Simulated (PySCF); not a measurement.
Molecule: SMILES [NH2][Ge@H]([F])[GeH2][SiH3], FGe2H8NSi.

Bonds (- single, = double, # triple, : aromatic): N1-Ge2, Ge2-F3, Ge2-Ge4, Ge4-Si5. N1 carries H6, H7; Ge2 carries H8; Ge4 carries H9, H10; Si5 carries H11, H12, H13. Stereochemistry as in [NH2][Ge@H]([F])[GeH2][SiH3]. H10 is pro-R; H9 is pro-S.

Frames of a GFN2-xTB Langevin trajectory at 300 K; GIAO PBE0/pcSseg-1 shieldings in PySCF, gas phase, non-relativistic; equivalent atoms averaged within each frame.

Shifts are taken against calculated references (same method and geometry level): NH3 for 15N (267.73 ppm); GeMe4 for 73Ge (1330.96 ppm); CFCl3 for 19F (170.95 ppm); 29Si (349.16 ppm), 1H (31.72 ppm) vs TMS. The references are static minima.

How do the shifts (ppm) fluctuate along the trajectory?

Answers


| time (fs) | N1 | Ge2 | Ge4 | F3 | Si5 | H8 | H10 | H9 | H11/H12/H13 | H6/H7 |
| --- | --- | --- | --- | --- | --- | --- | --- | --- | --- | --- |
| 250 | 37.5 | 58 | -355 | -151.2 | -106.4 | 6.80 | 4.45 | 3.81 | 3.67 | 1.68 |
| 425 | 35.8 | 113 | -363 | -188.9 | -107.9 | 6.33 | 3.44 | 4.10 | 4.37 | 1.27 |
| 625 | 43.1 | 120 | -400 | -190.4 | -94.4 | 8.24 | 3.75 | 2.06 | 4.15 | 0.21 |
| 800 | 48.0 | 82 | -359 | -166.7 | -111.1 | 6.51 | 4.09 | 3.93 | 3.62 | 1.60 |
| 1000 | 53.5 | 124 | -381 | -135.3 | -110.0 | 6.16 | 3.90 | 3.29 | 3.65 | 1.19 |
| mean of frames | 43.6 | 99 | -372 | -166.5 | -106.0 | 6.81 | 3.93 | 3.44 | 3.89 | 1.19 |
| standard deviation | 7.4 | 28 | 19 | 23.9 | 6.7 | 0.84 | 0.38 | 0.83 | 0.34 | 0.59 |

5 frames give an uncertainty of the mean of about the standard deviation over 2.2 at best, since frames this close in time may not be independent; classical motion lacks zero-point vibration, and the reference would need the same averaging.

Time and hardware: 5 timed runs behind this (PBE0/pcSseg-1 NMR shielding; inputs of 13 atoms) took 27 to 37 s of wall time each (median 28 s), on one thread of Arm Neoverse V1. The hosts were shared with other jobs, which can slow a run.
